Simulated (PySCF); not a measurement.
PySCF input for Zn(SH) (HSZn), SMILES [SH][Zn] (connectivity only; charge and spin as stated), neutral, multiplicity 2, r2SCAN/def2-TZVPD. Geometry optimised at B3LYP-D3(BJ)/def2-TZVP. The spin state was assumed, not searched. The isomer is the one that the SMILES or the coordinates give; other isomers of the formula were not compared.

```python
import numpy as np
from pyscf import gto, scf, dft, lo
from pyscf.data import radii
from pyscf.prop.polarizability import uks as pol

mol = gto.M(
    atom='''
    Zn    0.00152451    0.82764062    0.00000000
    S    -0.08172816   -1.45567440    0.00000000
    H     1.26191514   -1.53842817    0.00000000
    ''',
    basis='def2-TZVPD',
    charge=0,
    spin=1,
    max_memory=1600,
    verbose=4,
)
mf = dft.UKS(mol, xc='r2scan').density_fit(auxbasis='def2-universal-jkfit')
mf.grids.level = 4
mf.conv_tol = 1e-10
mf.max_cycle = 100
mf.kernel()
fine, coarse = mf.grids, dft.Grids(mol).set(level=1).build(with_non0tab=True)
for _ in range(3):  # follow internal instabilities
    mf.grids = coarse
    mo, _, stable, _ = mf.stability(return_status=True, nroots=4)
    mf.grids = fine
    if stable:
        break
    mf.kernel(mf.make_rdm1(mo, mf.mo_occ))
mf.analyze()

# [left out here: the lines that compute and print the populations, bond orders and multipoles]
```

It prints:

```
PySCF version 2.14.0

[INPUT] verbose = 4
[INPUT] num. atoms = 3
[INPUT] num. electrons = 47
[INPUT] charge = 0
[INPUT] spin (= nelec alpha-beta = 2S) = 1
[INPUT] symmetry False subgroup None
[INPUT] Mole.unit = angstrom
[INPUT] Symbol           X                Y                Z      unit          X                Y                Z       unit  Magmom
[INPUT]  1 Zn     0.001524510000   0.827640620000   0.000000000000 AA    0.002880906374   1.564014101365   0.000000000000 Bohr   0.0
[INPUT]  2 S     -0.081728160000  -1.455674400000   0.000000000000 AA   -0.154443839065  -2.750825942541   0.000000000000 Bohr   0.0
[INPUT]  3 H      1.261915140000  -1.538428170000   0.000000000000 AA    2.384674007042  -2.907207903616   0.000000000000 Bohr   0.0

nuclear repulsion = 123.381381368672
number of shells = 38
number of NR pGTOs = 181
number of NR cGTOs = 106
basis = def2-TZVPD
ecp = {}


[settings echo left out]
init E= -2177.78355098776
  alpha nocc = 24  HOMO = -0.161111636855111  LUMO = -0.0373108128159657
  beta  nocc = 23  HOMO = -0.282389109644472  LUMO = -0.161111636855107

WARN: HOMO -0.161111636855111 >= LUMO -0.161111636855107

cycle= 1 E= -2178.03219139229  delta_E= -0.249  |g|= 0.726  |ddm|= 1.09
  alpha nocc = 24  HOMO = -0.161733804721969  LUMO = -0.0701977756505698

WARN: beta  nocc = 23  HOMO -0.151714079223279 >= LUMO -0.151214341116235


WARN: HOMO -0.151714079223279 >= LUMO -0.151214341116235

cycle= 2 E= -2177.39593152634  delta_E= 0.636  |g|=  1.7  |ddm|= 1.41
  alpha nocc = 24  HOMO = -0.19886114529346  LUMO = -0.0332429024045909
  beta  nocc = 23  HOMO = -0.247267833707593  LUMO = -0.144300464760928
  HOMO = -0.198861145293  LUMO = -0.144300464761  gap/eV = 1.48467
cycle= 3 E= -2178.14861257631  delta_E= -0.753  |g|= 0.13  |ddm|= 1.11
  alpha nocc = 24  HOMO = -0.19924271854872  LUMO = -0.039649021838565
  beta  nocc = 23  HOMO = -0.208684975804101  LUMO = -0.141796852126721
  HOMO = -0.199242718549  LUMO = -0.141796852127  gap/eV = 1.56318
[...]
MO #86  energy= 2.34398495393124   | 2.34272852385245   occ= 0 | 0
MO #87  energy= 2.55125212090262   | 2.55376391057138   occ= 0 | 0
MO #88  energy= 2.75474908420827   | 2.75181948208476   occ= 0 | 0
MO #89  energy= 3.09188265988543   | 3.09135875971045   occ= 0 | 0
MO #90  energy= 3.77116046902464   | 3.77440891282955   occ= 0 | 0
MO #91  energy= 4.7672434420066    | 4.76344965700152   occ= 0 | 0
MO #92  energy= 4.77722292800509   | 4.77299191691154   occ= 0 | 0
MO #93  energy= 4.84566939510487   | 4.84087633343928   occ= 0 | 0
MO #94  energy= 4.8540968044499    | 4.84895226987116   occ= 0 | 0
MO #95  energy= 5.00038585328793   | 4.99517341447354   occ= 0 | 0
MO #96  energy= 6.48404264978168   | 6.48547948572678   occ= 0 | 0
MO #97  energy= 6.48404990985479   | 6.48548715921957   occ= 0 | 0
MO #98  energy= 6.48654046910366   | 6.48757513847515   occ= 0 | 0
MO #99  energy= 6.48691863991453   | 6.48795652335326   occ= 0 | 0
MO #100 energy= 6.49169308276345   | 6.49335046825732   occ= 0 | 0
MO #101 energy= 6.49170684462026   | 6.49340282498076   occ= 0 | 0
MO #102 energy= 6.52173582516721   | 6.52379119741704   occ= 0 | 0
MO #103 energy= 8.9586257310189    | 8.96087450534091   occ= 0 | 0
MO #104 energy= 9.04060142548718   | 9.04308212285183   occ= 0 | 0
MO #105 energy= 9.09312496147616   | 9.10273045872334   occ= 0 | 0
MO #106 energy= 19.1482579105012   | 19.1504457544859   occ= 0 | 0

To work with the spin densities directly, `use mulliken_meta_spin()` only printing them here.

 ** Mulliken spin pop alpha/beta on meta-lowdin orthogonal AOs **
 ** Mulliken Spin Density (per AO)  **
spin_pop of  0 Zn 1s        0.00000
spin_pop of  0 Zn 2s        0.00000
spin_pop of  0 Zn 3s        0.00004
spin_pop of  0 Zn 4s        0.59848
spin_pop of  0 Zn 5s        0.00106
spin_pop of  0 Zn 6s        0.00008
spin_pop of  0 Zn 2px       0.00000
spin_pop of  0 Zn 2py       0.00000
spin_pop of  0 Zn 2pz       0.00000
spin_pop of  0 Zn 3px      -0.00000
spin_pop of  0 Zn 3py      -0.00001
spin_pop of  0 Zn 3pz      -0.00000
spin_pop of  0 Zn 4px       0.00044
spin_pop of  0 Zn 4py       0.05146
spin_pop of  0 Zn 4pz       0.00299
spin_pop of  0 Zn 5px       0.00003
spin_pop of  0 Zn 5py       0.00396
spin_pop of  0 Zn 5pz       0.00019
spin_pop of  0 Zn 6px       0.00002
spin_pop of  0 Zn 6py       0.00001
spin_pop of  0 Zn 6pz       0.00005
spin_pop of  0 Zn 7px       0.00001
spin_pop of  0 Zn 7py       0.00011
spin_pop of  0 Zn 7pz       0.00003
spin_pop of  0 Zn 3dxy     -0.00071
spin_pop of  0 Zn 3dyz     -0.00112
spin_pop of  0 Zn 3dz^2     0.00126
spin_pop of  0 Zn 3dxz     -0.00047
spin_pop of  0 Zn 3dx2-y2    0.00497
spin_pop of  0 Zn 4dxy      0.00023
spin_pop of  0 Zn 4dyz      0.00001
spin_pop of  0 Zn 4dz^2     0.00060
spin_pop of  0 Zn 4dxz      0.00016
spin_pop of  0 Zn 4dx2-y2    0.00123
spin_pop of  0 Zn 5dxy      0.00049
spin_pop of  0 Zn 5dyz      0.00029
spin_pop of  0 Zn 5dz^2     0.00146
spin_pop of  0 Zn 5dxz      0.00031
spin_pop of  0 Zn 5dx2-y2    0.00317
spin_pop of  0 Zn 6dxy      0.00004
spin_pop of  0 Zn 6dyz     -0.00000
spin_pop of  0 Zn 6dz^2     0.00070
spin_pop of  0 Zn 6dxz      0.00002
spin_pop of  0 Zn 6dx2-y2    0.00156
spin_pop of  0 Zn 4f-3      0.00000
spin_pop of  0 Zn 4f-2      0.00000
spin_pop of  0 Zn 4f-1      0.00000
spin_pop of  0 Zn 4f+0      0.00000
spin_pop of  0 Zn 4f+1      0.00000
spin_pop of  0 Zn 4f+2      0.00000
spin_pop of  0 Zn 4f+3      0.00000
spin_pop of  1 S 1s       -0.00000
spin_pop of  1 S 2s        0.00000
spin_pop of  1 S 3s        0.01696
spin_pop of  1 S 4s        0.00784
spin_pop of  1 S 5s        0.00003
spin_pop of  1 S 6s        0.00018
spin_pop of  1 S 2px       0.00000
spin_pop of  1 S 2py       0.00002
spin_pop of  1 S 2pz       0.00000
spin_pop of  1 S 3px       0.00288
spin_pop of  1 S 3py       0.28871
spin_pop of  1 S 3pz      -0.00222
spin_pop of  1 S 4px       0.00025
spin_pop of  1 S 4py       0.00550
spin_pop of  1 S 4pz      -0.00032
spin_pop of  1 S 5px       0.00001
spin_pop of  1 S 5py       0.00335
spin_pop of  1 S 5pz       0.00001
spin_pop of  1 S 6px       0.00000
spin_pop of  1 S 6py       0.00191
spin_pop of  1 S 6pz      -0.00002
spin_pop of  1 S 7px       0.00000
spin_pop of  1 S 7py       0.00045
spin_pop of  1 S 7pz      -0.00000
spin_pop of  1 S 3dxy      0.00061
spin_pop of  1 S 3dyz      0.00017
spin_pop of  1 S 3dz^2     0.00013
spin_pop of  1 S 3dxz      0.00003
spin_pop of  1 S 3dx2-y2    0.00065
spin_pop of  1 S 4dxy     -0.00007
spin_pop of  1 S 4dyz     -0.00011
spin_pop of  1 S 4dz^2    -0.00006
spin_pop of  1 S 4dxz     -0.00000
spin_pop of  1 S 4dx2-y2    0.00054
spin_pop of  1 S 5dxy      0.00004
spin_pop of  1 S 5dyz      0.00010
spin_pop of  1 S 5dz^2     0.00047
spin_pop of  1 S 5dxz      0.00000
spin_pop of  1 S 5dx2-y2    0.00111
spin_pop of  1 S 4f-3      0.00008
spin_pop of  1 S 4f-2      0.00000
spin_pop of  1 S 4f-1      0.00027
spin_pop of  1 S 4f+0      0.00010
spin_pop of  1 S 4f+1      0.00004
spin_pop of  1 S 4f+2      0.00000
spin_pop of  1 S 4f+3     -0.00004
spin_pop of  2 H 1s       -0.00760
spin_pop of  2 H 2s        0.00244
spin_pop of  2 H 3s        0.00003
spin_pop of  2 H 2px       0.00014
spin_pop of  2 H 2py       0.00087
spin_pop of  2 H 2pz      -0.00013
spin_pop of  2 H 3px       0.00039
spin_pop of  2 H 3py       0.00117
spin_pop of  2 H 3pz      -0.00004
 ** Mulliken Spin Density (per atom)  **
spin density of  0 Zn =      0.67316
spin density of  1 S =      0.32958
spin density of  2 H =     -0.00274
 ** Mulliken pop alpha/beta on meta-lowdin orthogonal AOs **
 ** Mulliken pop       alpha | beta **
pop of  0 Zn 1s        0.99999 | 0.99999
pop of  0 Zn 2s        0.99988 | 0.99987
pop of  0 Zn 3s        0.99970 | 0.99966
pop of  0 Zn 4s        0.94745 | 0.34896
pop of  0 Zn 5s        0.00610 | 0.00504
pop of  0 Zn 6s        0.00052 | 0.00044
pop of  0 Zn 2px       0.99998 | 0.99998
pop of  0 Zn 2py       0.99998 | 0.99998
pop of  0 Zn 2pz       0.99998 | 0.99998
pop of  0 Zn 3px       0.99998 | 0.99998
pop of  0 Zn 3py       0.99998 | 0.99998
pop of  0 Zn 3pz       0.99998 | 0.99998
pop of  0 Zn 4px       0.00139 | 0.00095
pop of  0 Zn 4py       0.05938 | 0.00792
pop of  0 Zn 4pz       0.01435 | 0.01136
pop of  0 Zn 5px       0.00070 | 0.00067
pop of  0 Zn 5py       0.00643 | 0.00247
pop of  0 Zn 5pz       0.00107 | 0.00088
pop of  0 Zn 6px       0.00018 | 0.00017
pop of  0 Zn 6py       0.00011 | 0.00010
pop of  0 Zn 6pz       0.00024 | 0.00019
pop of  0 Zn 7px       0.00005 | 0.00004
pop of  0 Zn 7py       0.00016 | 0.00005
pop of  0 Zn 7pz       0.00006 | 0.00004
pop of  0 Zn 3dxy      0.99762 | 0.99832
pop of  0 Zn 3dyz      0.99787 | 0.99899
pop of  0 Zn 3dz^2     0.99806 | 0.99680
pop of  0 Zn 3dxz      0.99880 | 0.99927
pop of  0 Zn 3dx2-y2    0.99620 | 0.99124
pop of  0 Zn 4dxy      0.00043 | 0.00019
pop of  0 Zn 4dyz      0.00054 | 0.00053
pop of  0 Zn 4dz^2     0.00071 | 0.00011
pop of  0 Zn 4dxz      0.00026 | 0.00011
pop of  0 Zn 4dx2-y2    0.00137 | 0.00014
pop of  0 Zn 5dxy      0.00107 | 0.00058
pop of  0 Zn 5dyz      0.00105 | 0.00077
pop of  0 Zn 5dz^2     0.00200 | 0.00053
pop of  0 Zn 5dxz      0.00087 | 0.00056
pop of  0 Zn 5dx2-y2    0.00372 | 0.00055
pop of  0 Zn 6dxy      0.00017 | 0.00013
pop of  0 Zn 6dyz      0.00002 | 0.00002
pop of  0 Zn 6dz^2     0.00075 | 0.00005
pop of  0 Zn 6dxz      0.00004 | 0.00002
pop of  0 Zn 6dx2-y2    0.00169 | 0.00013
pop of  0 Zn 4f-3      0.00000 | 0.00000
pop of  0 Zn 4f-2      0.00000 | 0.00000
pop of  0 Zn 4f-1      0.00000 | 0.00000
pop of  0 Zn 4f+0      0.00000 | 0.00000
pop of  0 Zn 4f+1      0.00000 | 0.00000
pop of  0 Zn 4f+2      0.00000 | 0.00000
pop of  0 Zn 4f+3      0.00000 | 0.00000
pop of  1 S 1s        0.99999 | 0.99999
pop of  1 S 2s        0.99989 | 0.99989
pop of  1 S 3s        0.92183 | 0.90487
pop of  1 S 4s        0.00969 | 0.00185
pop of  1 S 5s        0.00035 | 0.00032
pop of  1 S 6s        0.00044 | 0.00026
pop of  1 S 2px       0.99994 | 0.99994
pop of  1 S 2py       0.99996 | 0.99993
pop of  1 S 2pz       0.99997 | 0.99997
pop of  1 S 3px       0.62232 | 0.61945
pop of  1 S 3py       0.93880 | 0.65008
pop of  1 S 3pz       0.97413 | 0.97635
pop of  1 S 4px       0.00258 | 0.00233
pop of  1 S 4py       0.00593 | 0.00043
pop of  1 S 4pz       0.00309 | 0.00341
pop of  1 S 5px       0.00007 | 0.00006
pop of  1 S 5py       0.00442 | 0.00107
pop of  1 S 5pz       0.00004 | 0.00002
pop of  1 S 6px       0.00003 | 0.00003
pop of  1 S 6py       0.00251 | 0.00060
pop of  1 S 6pz       0.00005 | 0.00008
pop of  1 S 7px       0.00002 | 0.00001
pop of  1 S 7py       0.00056 | 0.00011
pop of  1 S 7pz       0.00000 | 0.00000
pop of  1 S 3dxy      0.00203 | 0.00142
pop of  1 S 3dyz      0.00229 | 0.00212
pop of  1 S 3dz^2     0.00308 | 0.00295
pop of  1 S 3dxz      0.00102 | 0.00099
pop of  1 S 3dx2-y2    0.00830 | 0.00766
pop of  1 S 4dxy      0.00044 | 0.00052
pop of  1 S 4dyz      0.00130 | 0.00141
pop of  1 S 4dz^2     0.00020 | 0.00026
pop of  1 S 4dxz      0.00011 | 0.00011
pop of  1 S 4dx2-y2    0.00102 | 0.00048
pop of  1 S 5dxy      0.00012 | 0.00007
pop of  1 S 5dyz      0.00065 | 0.00054
pop of  1 S 5dz^2     0.00059 | 0.00012
pop of  1 S 5dxz      0.00001 | 0.00001
pop of  1 S 5dx2-y2    0.00119 | 0.00008
pop of  1 S 4f-3      0.00016 | 0.00008
pop of  1 S 4f-2      0.00001 | 0.00001
pop of  1 S 4f-1      0.00043 | 0.00016
pop of  1 S 4f+0      0.00029 | 0.00020
pop of  1 S 4f+1      0.00020 | 0.00016
pop of  1 S 4f+2      0.00002 | 0.00002
pop of  1 S 4f+3      0.00008 | 0.00012
pop of  2 H 1s        0.43476 | 0.44237
pop of  2 H 2s        0.00619 | 0.00376
pop of  2 H 3s        0.00059 | 0.00056
pop of  2 H 2px       0.00155 | 0.00141
pop of  2 H 2py       0.00164 | 0.00077
pop of  2 H 2pz       0.00154 | 0.00167
pop of  2 H 3px       0.00096 | 0.00057
pop of  2 H 3py       0.00140 | 0.00023
pop of  2 H 3pz       0.00035 | 0.00039
In total            24.00000 | 23.00000
 [note: PySCF takes these on meta-Lowdin orbitals]
 ** Mulliken atomic charges   ( Nelec_alpha | Nelec_beta ) **
charge of  0Zn =      0.59140  (    15.04088     14.36772 )
charge of  1S =     -0.69069  (     8.51013      8.18055 )
charge of  2H =      0.09929  (     0.44899      0.45173 )
Dipole moment(X, Y, Z, Debye):  0.63623,  1.84239, -0.00000
Mulliken charges [ 0.2094 -0.4246  0.2152] spin [ 0.7229  0.2901 -0.0131]
lowdin charges [ 0.3119 -0.008  -0.3038] spin [0.6943 0.3045 0.0013]
meta_lowdin charges [ 0.5914 -0.6907  0.0993] spin [ 0.6732  0.3296 -0.0027]
bond order Zn1-S2: Mayer 1.069, Wiberg (Lowdin) 1.640
bond order Zn1-H3: Mayer 0.015, Wiberg (Lowdin) 0.205
bond order S2-H3: Mayer 0.918, Wiberg (Lowdin) 1.624
dipole / D [ 0.6362  1.8424 -0.    ] traceless quadrupole (Buckingham) / D A [[ 4.7143 -2.3619  0.    ]
 [-2.3619 -3.5044  0.    ]
 [ 0.      0.     -1.2098]]
ESP charges [ 0.2396 -0.3823  0.1427]
Isotropic polarizability 60.7687094819
Polarizability anisotropy 27.733903045
```

Self-consistency was reached.
